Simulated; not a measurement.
Lr, configuration [Rn] 5f12 6d2 7s2 7p1 (not the ground configuration). Method: Dirac Kohn-Sham, LDA (Slater exchange, Perdew-Wang correlation), spin-unpolarised, spherical densities, finite nucleus; open shells are shared between the two j in proportion to 2j + 1; Fermi nuclear charge, rms radius 5.95 fm (estimated from 0.836 A^(1/3) + 0.57 fm); computed with a radial shooting solver on a logarithmic mesh with Libxc functionals.

Radial electron density D(r) = 4 pi r^2 rho(r):

| r (bohr) | D(r) (e/bohr) |
|---|---|
| 0.001122 | 49.52 |
| 0.001558 | 70.23 |
| 0.00218 | 96.63 |
| 0.003027 | 125.5 |
| 0.004202 | 152.4 |
| 0.00588 | 170.0 |
| 0.008162 | 170.5 |
| 0.01142 | 156.6 |
| 0.01586 | 148.2 |
| 0.02219 | 167.8 |
| 0.0308 | 200.1 |
| 0.0431 | 195.7 |
| 0.05983 | 168.3 |
| 0.08372 | 191.4 |
| 0.1162 | 194.2 |
| 0.1626 | 138.1 |
| 0.2258 | 152.5 |
| 0.3134 | 119.7 |
| 0.4386 | 60.41 |
| 0.6088 | 55.39 |
| 0.852 | 35.63 |
| 1.183 | 18.79 |
| 1.655 | 7.914 |
| 2.297 | 3.030 |
| 3.215 | 1.452 |
| 4.463 | 0.5834 |
| 6.245 | 0.1525 |
| 8.669 | 0.02751 |
| 12.13 | 0.002315 |

D(r) has 4 maxima, at r = 0.00696, 0.0356, 0.101, 0.243 bohr, and minima at 0.0154, 0.0623, 0.175 bohr, inside which lie 2.16, 10.72, 30.23 electrons.

The calculation behind this took 0.25 s of wall time on one thread (processor not recorded).
